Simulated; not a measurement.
All-electron atom: Pu18+ in [Xe] 4f14 5d8. Calculated with a radial shooting solver on a logarithmic mesh with Libxc functionals: Dirac Kohn-Sham, PBE, spin-unpolarised, spherical densities, point nucleus; open shells are shared between the two j in proportion to 2j + 1.

Normalised radial functions P(r) = r R(r) (large component), r in bohr:

```
   r/bohr * 4f5/2, o 5s1/2 (the largest magnitude, 1.8, reaches the edge; | marks zero, & curves that meet)
 0.001046                             *  o
 0.001188                             *  o
 0.001362                             *  o
  0.00156                             *  o
 0.001787                             *  o
 0.002031                             *   o
 0.002327                             *   o
 0.002666                             *   o
 0.003055                             *   o
 0.003472                             *   o
 0.003977                             *    o
 0.004557                             *    o
 0.005221                             *    o
 0.005934                             *    o
 0.006798                             *   o
 0.007788                             *   o
 0.008923                             *  o
  0.01014                             *  o
  0.01162                             * o
  0.01331                             *o
  0.01525                             &
  0.01733                           o *
  0.01986                          o  *
  0.02275                         o   *
  0.02607                       o     *
  0.02963                       o     *
  0.03394                      o      *
  0.03889                      o      |*
  0.04455                       o     |*
  0.05063                         o   | *
  0.05801                            o| *
  0.06646                             | o*
  0.07614                             |    &
  0.08654                             |     * o
  0.09915                             |       * o
   0.1136                             |        o *
   0.1301                             |      o      *
   0.1479                             |  o             *
   0.1695                          o  |                   *
   0.1942                    o        |                      *
   0.2224                o            |                         *
   0.2528               o             |                          *
   0.2896                  o          |                          *
   0.3318                        o    |                         *
   0.3802                             |   o                  *
   0.4321                             |           o       *
    0.495                             |               *  o
   0.5672                             |           *          o
   0.6498                             |       *              o
   0.7385                             |    *              o
   0.8461                             |  *           o
   0.9694                             |*        o
    1.111                             |*   o
    1.262                             *  o
    1.446                             *o
    1.657                             &
    1.898                             &
    2.157                             &
    2.472                             &
```

4f5/2: eigenvalue -779.26 eV, 0 radial nodes, <r> = 0.335 bohr, 90 % of the charge inside 0.518 bohr. 5s1/2: eigenvalue -680.20 eV, 4 radial nodes at r = 0.0148, 0.0614, 0.159, 0.360 bohr, <r> = 0.627 bohr, 90 % of the charge inside 0.881 bohr.

Timing: the run behind this needed 0.23 s on one thread (processor not recorded).
